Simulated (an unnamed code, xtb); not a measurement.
One start relaxed at several levels (xtb for GFN2-xTB, else the unnamed code in def2-TZVP; the unnamed code runs restricted): C4H9N, drawn as NC1CCC1.

```xyz
14

N      0.0900     1.7757    -0.3747
C     -0.1668     0.3594    -0.6224
C      0.1591    -1.1457     0.8831
C     -1.0179    -0.2699     0.4758
C      1.0112    -0.5178    -0.2113
H      0.7768     2.1024    -1.0923
H     -0.7987     2.2948    -0.5589
H     -0.5404     0.1542    -1.6514
H      0.5334    -0.9096     1.9034
H     -0.0321    -2.2272     0.7086
H     -1.3146     0.4418     1.2779
H     -1.8648    -0.8627     0.0663
H      1.8746     0.0523     0.1979
H      1.2901    -1.2481    -1.0020
```
Charge 0, spin multiplicity 1.

Bonds are judged by distance (1.2 times the sum of covalent radii, 1.32 for bridging hydrogen, 1.5 where pieces are held stiffly; atoms across a flat four-ring of two O, N, S or halogen bridges, and doubly bridged s-block atoms, are not joined).

```json
[
 {"level": "GFN2-xTB", "first stationary point": "minimum", "lowering from it (kcal/mol)": "0.0", "final structure": "same bonds", "point group": "Cs", "C–C bonds (Å)": "1.536 to 1.540", "C–N bonds (Å)": "1.447", "C–H bonds (Å)": "1.087 to 1.103", "lowest mode (cm⁻¹)": "104", "rough cost (core-s, shared machine)": "-"},
 {"level": "PBE0-D3(BJ)", "first stationary point": "minimum", "lowering from it (kcal/mol)": "0.0", "final structure": "same bonds", "point group": "Cs", "C–C bonds (Å)": "1.537 to 1.540", "C–N bonds (Å)": "1.446", "C–H bonds (Å)": "1.090 to 1.101", "lowest mode (cm⁻¹)": "167", "rough cost (core-s, shared machine)": "1000"}
]
```

GFN2-xTB: Another start of this set ends 1.46 kcal/mol lower at this level (C[C@@H]1CCN1; C1).
PBE0-D3(BJ): Another start of this set ends 8.89 kcal/mol lower at this level (CC(C)=CN; C1).
